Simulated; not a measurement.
Reactions of CH₁₀B₂Si₂ (`B[SiH](B)[SiH2]C`).

Gas-phase electronic energies from the program, PBE0-D4/def2-TZVP geometries. CCSD(T)/CBS adds triple-zeta CCSD(T) − MP2 to the extrapolated MP2 energy (def2 sets, frozen cores). Functionals use def2-TZVPP. B3LYP here is the variant with VWN-RPA as its local correlation; programs differ in this. Elements past krypton have def2 core potentials. For Se, Te, Ti outer-core shells are correlated without core-valence functions, which leaves a few kJ/mol of doubt a bond. Scalar relativity is left out up to krypton. Each species was taken in one conformer, which may not be the lowest.

```
                                                                                       reaction  r2SCAN-D4 (kcal/mol)  B3LYP-D4 (kcal/mol)  CCSD/CBS(def2) (kcal/mol)
                            `B[SiH](B)[SiH2]C` + `OB(O)[TeH]` → `C[SiH2][Te]B(O)O` + `B[SiH2]B`                  -9.7                -11.3                      -14.0
                                    `B[SiH](B)[SiH2]C` + `C[SeH]` → `C[SiH2][Se]C` + `B[SiH2]B`                  -8.7                -10.0                      -12.2
                                 `B[SiH](B)[SiH2]C` + `[SiH3]S` → `C[SiH2][SiH2]S` + `B[SiH2]B`                   5.1                  3.9                        3.1
`B[SiH](B)[SiH2]C` + `[SH][Ti]([Cl])([Cl])[Cl]` → `C[SiH2][S][Ti]([Cl])([Cl])[Cl]` + `B[SiH2]B`                 -12.8                -14.4                      -16.0
                       `B[SiH](B)[SiH2]C` + `S[SiH](Cl)Cl` → `C[SiH2]S[SiH](Cl)Cl` + `B[SiH2]B`                 -10.9                -12.7                      -13.6
```

(1) Give the CCSD(T)/CBS values in the same order. (Estimate.)

Largest T1 diagnostic: 0.026, for `[SH][Ti]([Cl])([Cl])[Cl]`, so its coupled-cluster energy is less sure.

## Answers

(1) Computed: -13.0, -11.3, 3.9, -16.0, -13.1 kcal/mol.

Wall-clock times of runs on species here (6 to 15 atoms): PBE0-D4/def2-TZVPP single point (12 runs), 1.5 to 8.6 s each on 2 to 4 threads, plus one NVIDIA H100 GPU for 3 of the runs; PBE0-D4/def2-TZVP vibrational analysis (9 runs), 28 s to 3.7 min each on 2 to 4 threads, plus one NVIDIA H100 GPU for one of the runs. They ran on various AMD EPYC and Arm Neoverse processors (where recorded). Some hosts and some GPUs were shared, so the times are rough. The program was a development build.
